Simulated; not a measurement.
All-electron atom: At XXV in [Kr] 4d10 4f14 5s1.

Method: Dirac Kohn-Sham, BLYP, spin-unpolarised, spherical densities, finite nucleus; Fermi nuclear charge, rms radius 5.5391 fm; computed with a radial shooting solver on a logarithmic mesh with Libxc functionals.

Energy parts (hartree):
| part | energy |
|---|---|
| total | -22684.1517 |
| kinetic | 26772.1134 |
| electron-nucleus | -56282.0741 |
| Hartree | 7219.6019 |
| exchange-correlation | -393.7929 |

Orbitals (lengths in bohr, moments of r in powers of bohr; r(90%) holds 90 % of the orbital's charge):
| orbital | occ. | eigenvalue (hartree) | r(90%) |
|---|---|---|---|
| 1s1/2 | 2 | -3539.583 | 0.0281 |
| 2s1/2 | 2 | -659.8748 | 0.100 |
| 2p1/2 | 2 | -635.9217 | 0.0872 |
| 2p3/2 | 4 | -540.2792 | 0.0995 |
| 3s1/2 | 2 | -177.7165 | 0.243 |
| 3p1/2 | 2 | -166.7868 | 0.235 |
| 3p3/2 | 4 | -145.1743 | 0.258 |
| 3d3/2 | 4 | -127.2693 | 0.232 |
| 3d5/2 | 6 | -122.7134 | 0.239 |
| 4s1/2 | 2 | -58.31819 | 0.517 |
| 4p1/2 | 2 | -53.48853 | 0.522 |
| 4p3/2 | 4 | -47.99703 | 0.569 |
| 4d3/2 | 4 | -40.12169 | 0.582 |
| 4d5/2 | 6 | -39.08005 | 0.596 |
| 4f5/2 | 6 | -28.78486 | 0.614 |
| 4f7/2 | 8 | -28.52586 | 0.620 |
| 5s1/2 | 1 | -26.47710 | 0.998 |

The highest occupied level is 5s1/2 at -720.48 eV. Summed over all electrons, <r^2> = 6.857 bohr^2, which gives a Langevin (diamagnetic) susceptibility term of -5.43 x 10^-6 cm^3/mol. The density falls to 0.001 e/bohr^3 at r = 1.45 bohr. For comparison, the ionisation energy in NIST's Atomic Spectra Database is 750 eV (theoretical). In exact Kohn-Sham theory the highest level is minus the ionisation energy, but local and semilocal functionals leave it too shallow, through self-interaction and a potential that decays too fast; potentials with the right tail come closer.

Beside tabulated values, note that spin-unpolarised runs miss the spin-polarisation part of the exchange energy of open shells.

The run behind this needed 0.13 s (wall time) on one thread (processor not recorded).
